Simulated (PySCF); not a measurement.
Input of a response calculation (the driver script's job line, then coordinates in Å):

```
{"job": {"kind": "uv", "xc": "CAM-B3LYP", "basis": "def2-SVPD", "ip": false, "nstates": 15}, "charge": 0, "multiplicity": 1}
Zn    -1.207683     0.708192    -0.435202
C     -2.718314     1.359697    -1.530443
C     -3.954919     0.464856    -1.474505
N      0.634445     1.306317     0.158472
Zn     1.111478    -0.584079     0.763564
C      2.805444    -1.486230     1.232967
C      4.052996    -0.627341     1.039459
N     -0.855825    -1.028203     0.575987
H     -2.376699     1.467843    -2.576760
H     -2.976130     2.385543    -1.209763
H     -3.734929    -0.564578    -1.804982
H     -4.357587     0.381873    -0.450554
H     -4.782714     0.829727    -2.110285
H      0.599077     1.970145     0.935751
H      1.242599     1.758399    -0.525167
H      2.889682    -2.418452     0.644616
H      2.737679    -1.821397     2.284710
H      4.986740    -1.153639     1.310620
H      4.170881    -0.299624    -0.007596
H      4.019061     0.291188     1.649586
H     -1.097455    -1.900698     0.104288
H     -1.351857    -1.084572     1.468259
```

Its output, with some lines taken out ([cut]) and without the SCF cycles:

```
converged SCF energy = -3828.6095832659

Static polarisability (au): isotropic 116.380, principal 90.152 106.045 152.943

Singlet excitations
state   eV       nm        f      main configurations
  1   5.0398    246.0   0.00014   H->L+1 0.88
  2   5.2080    238.1   0.27958   H->L 0.91
  3   5.6223    220.5   0.03388   H->L+3 0.39, H-1->L+1 0.39, H->L+4 0.13
  4   5.7295    216.4   0.00023   H->L+2 0.74, H-2->L 0.15
  5   5.9287    209.1   0.00161   H-1->L 0.58, H->L+4 0.17, H-1->L+1 0.09
[cut]
  7   6.3847    194.2   0.00008   H-2->L 0.60, H-2->L+1 0.20, H->L+2 0.14
  8   6.5997    187.9   0.06808   H-1->L+2 0.64, H->L+5 0.24
[cut]
 10   6.7210    184.5   0.00355   H->L+6 0.30, H-1->L+3 0.24, H-1->L+4 0.14
 11   6.7578    183.5   0.00221   H->L+4 0.58, H-1->L+1 0.23
 12   7.0416    176.1   0.00302   H-3->L+1 0.71, H-2->L+3 0.11, H-3->L 0.08
[cut]
 14   7.1642    173.1   0.00889   H-1->L+3 0.41, H-1->L+4 0.37
 15   7.1902    172.4   0.09574   H-3->L 0.82

[cut]
```

Method: PySCF 2.14.0, density-fitted response routines, TDDFT CAM-B3LYP/def2-SVPD, vertical, gas phase, core orbitals frozen in the response. Isolated species at its PBE0-D3(BJ)/def2-SVP geometry, gas phase.

What stood in the cut lines?

```
  6   6.2834    197.3   0.00005   H-2->L+1 0.75, H-2->L 0.17
  9   6.6786    185.6   0.01391   H->L+3 0.44, H-1->L 0.26, H-1->L+1 0.24
 13   7.1111    174.4   0.07185   H-2->L+2 0.72
Triplet excitations (Tamm-Dancoff, eV): 4.7255 4.8643 5.2810 5.3953
```

What is the polarisability anisotropy, √(½[(α1 − α2)² + (α2 − α3)² + (α3 − α1)²])?

56.55 au.

What is the total energy of state 4 at this geometry?

-3828.60958 + 0.21056 = -3828.39902 hartree.

Give the energy of state 4 in hartree, cm⁻¹ and kJ/mol.

0.21056 hartree, 46212 cm⁻¹, 552.8 kJ/mol.

H and L stand for HOMO and LUMO.

Cost: the TDDFT CAM-B3LYP/def2-SVPD run behind this (22 atoms in its input) took 76 s of wall time on 2 threads of AMD EPYC 9R45, with a peak memory of 2.1 GiB. The host was shared, so the time is rough.
